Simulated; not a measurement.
Reactions of ClH5O4Si2 (`O[SiH](Cl)[Si](O)(O)O`).

Program: an electronic-structure code. Geometries: PBE0-D4/def2-TZVP. ΔE: electronic, gas phase. CBS: MP2 limit from def2 TZ/QZ plus the TZ coupled-cluster correction, frozen cores. This one scheme is used for every species. Functionals use def2-TZVPP. No spin–orbit coupling; open shells (•) take unrestricted orbitals. For Br outer-core shells are correlated without core-valence functions, which leaves a few kJ/mol of doubt a bond. Scalar relativity is left out up to krypton. Each species was taken in one conformer, which may not be the lowest.

```
                                                                          reaction  r2SCAN-D4 (kJ/mol)
                     `O[SiH](Cl)[Si](O)(O)O` + HBr → `O[SiH](Cl)Br` + `O[SiH](O)O`                -112
                   `O[SiH](Cl)[Si](O)(O)O` + CH₃OH → `CO[SiH](O)Cl` + `O[SiH](O)O`                -131
   `O[SiH](Cl)[Si](O)(O)O` + `F[SiH2]Cl` → `O[Si@H](Cl)[Si@H](F)Cl` + `O[SiH](O)O`                   1
`O[SiH](Cl)[Si](O)(O)O` + `O[Si](O)(F)F` → `O[SiH](Cl)O[Si](O)(F)F` + `O[SiH](O)O`                -147
                              `O[SiH](Cl)[Si](O)(O)O` → `O[Si](O)(O)O` + `[SiH]Cl`                 182
    `O[SiH](Cl)[Si](O)(O)O` + `O[SiH](O)S` → `O[SiH](O)S[SiH](O)Cl` + `O[SiH](O)O`                 -91
                      `O[SiH](Cl)[Si](O)(O)O` + CH₄ → `C[SiH](O)[Si](O)(O)O` + HCl                 117
                              `O[SiH](Cl)[Si](O)(O)O` → `O[SiH]Cl`• + `O[Si](O)O`•                 319
                              `O[SiH](Cl)[Si](O)(O)O` → `O[Si](O)(O)Cl` + `O[SiH]`                 188
                      `O[SiH](Cl)[Si](O)(O)O` + H–F → `O[SiH](F)[Si](O)(O)O` + HCl                 -39
```

(1) Give the CCSD(T)/CBS values in the same order. (Estimate.)

Largest T1 diagnostic: 0.016, for `O[SiH]`.

## Answers

(1) The calculation gave: -116, -135, 1, -153, 163, -94, 114, 353, 172, -37 kJ/mol.

Wall times of runs on species here (2 to 15 atoms): PBE0-D4/def2-TZVPP single point (23 runs), 0.15 to 13 s each on 2 to 4 threads, plus one NVIDIA H100 GPU for 4 of the runs; PBE0-D4/def2-TZVP vibrational analysis (17 runs), 1.2 s to 4.1 min each on 2 to 4 threads, plus one NVIDIA H100 GPU for one of the runs. They ran on various AMD EPYC and Arm Neoverse processors (where recorded). Some hosts and some GPUs were shared, so the times are rough. The program was a development build.
